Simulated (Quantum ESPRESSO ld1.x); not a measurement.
Results of a calculation; reference values are marked as such.
Ra4+, 84 electrons, occupied as [Xe] 4f14 5d9 6s2 6p4 6d1 (not the ground configuration). Code: ld1.x of Quantum ESPRESSO 7.5. Model: Dirac Kohn-Sham, PW91, spin-unpolarised, spherical densities, point nucleus; open shells are shared between the two j in proportion to 2j + 1.

Radial electron density D(r) = 4 pi r^2 rho(r):

| r (bohr) | D(r) (e/bohr) |
|---|---|
| 0.0007729 | 12.89 |
| 0.001048 | 19.56 |
| 0.00142 | 29.17 |
| 0.001924 | 42.50 |
| 0.002608 | 59.98 |
| 0.003534 | 81.13 |
| 0.004789 | 103.7 |
| 0.006439 | 122.6 |
| 0.008727 | 132.9 |
| 0.01183 | 130.4 |
| 0.01603 | 120.4 |
| 0.02172 | 119.1 |
| 0.02944 | 139.5 |
| 0.0399 | 165.4 |
| 0.05408 | 160.9 |
| 0.07329 | 136.5 |
| 0.09933 | 147.2 |
| 0.1346 | 159.3 |
| 0.1824 | 114.0 |
| 0.2473 | 99.85 |
| 0.3351 | 111.7 |
| 0.4541 | 68.02 |
| 0.6155 | 37.19 |
| 0.8275 | 28.69 |
| 1.121 | 15.20 |
| 1.52 | 7.854 |
| 2.06 | 4.173 |
| 2.792 | 1.271 |
| 3.784 | 0.1964 |
| 5.128 | 0.01413 |
| 6.949 | 0.0002472 |

D(r) has 4 maxima, at r = 0.00953, 0.0450, 0.125, 0.314 bohr, and minima at 0.0193, 0.0794, 0.223 bohr, inside which lie 2.06, 10.96, 30.04 electrons.

Time and hardware: the run behind this took 1 s of wall time on one thread (processor not recorded).
